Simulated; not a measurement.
Results of a calculation; reference values are marked as such.
Neutral meitnerium, 109 electrons, occupied as [Hg] 5f14 6p5.75 6d7 7s2 6f0.25 (fractional occupations, a model configuration). Level of theory: Dirac Kohn-Sham, LDA (Slater exchange, Perdew-Wang correlation), spin-unpolarised, spherical densities, point nucleus; open shells are shared between the two j in proportion to 2j + 1 (a radial shooting solver on a logarithmic mesh with Libxc functionals).

Radial electron density D(r) = 4 pi r^2 rho(r):

```
   r/bohr * D(r) (the largest magnitude, 217, reaches the edge; | marks zero)
 0.001012 |                *
 0.001509 |                       *
 0.002233 |                                *
 0.003305 |                                         *
 0.004892 |                                               *
 0.007298 |                                               *
   0.0108 |                                          *
  0.01598 |                                         *
  0.02365 |                                                 *
  0.03529 |                                                      *
  0.05222 |                                             *
  0.07729 |                                                    *
   0.1144 |                                                  *
   0.1706 |                                      *
   0.2525 |                                        *
   0.3737 |                  *
   0.5531 |                *
   0.8251 |         *
    1.221 |   *
    1.807 | *
    2.675 |*
    3.958 *
    5.905 *
    8.739 *
    19.14 *
    28.55 *
    42.26 *
    62.54 *
```

D(r) has 6 maxima, at r = 0.00593, 0.0321, 0.0929, 0.220, 0.507, 38.4 bohr, and minima at 0.0140, 0.0566, 0.160, 0.439 bohr, inside which lie 2.21, 10.59, 30.27, 63.68 electrons.

Timing: the run behind this took 0.46 s (wall time) on one thread (processor not recorded).
